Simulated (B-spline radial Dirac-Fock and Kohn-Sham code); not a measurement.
## Ac⁴³⁺: L2-M23M23 lines in intermediate coupling

System: the Ac⁴³⁺ ion, configuration [Kr] 4d10.

Calculated with a radial B-spline solver, using Dirac-Fock (average of configuration) total-energy differences with a finite nucleus, the Breit interaction including its frequency dependence, and self-energy and vacuum-polarisation corrections. The two-hole levels come from diagonalising the Coulomb interaction among the jj configurations; intensities are independent-particle Coulomb rates. Kinetic energies are from the vacuum level. Correlation energy is missing from these numbers.

| kinetic energy (eV) | J | leading jj holes (weight) | leading LS term (weight) | intensity (%) |
| --- | --- | --- | --- | --- |
| 7725.1 | 0 | M2M2 (1.00) | ³P0 (0.65) | 27.5 |
| 8490.0 | 2 | M2M3 (1.00) | ¹D2 (0.68) | 48.8 |
| 8502.1 | 1 | M2M3 (1.00) | ³P1 (1.00) | 22.6 |
| 9231.2 | 0 | M3M3 (1.00) | ¹S0 (0.65) | 0.7 |
| 9255.1 | 2 | M3M3 (1.00) | ³P2 (0.68) | 0.4 |

The strongest line, by its leading LS label ¹D2, lies at 8490.0 eV. The mean weight of the leading component is 1.00 in jj and 0.73 in LS coupling, so jj labels describe these levels better.
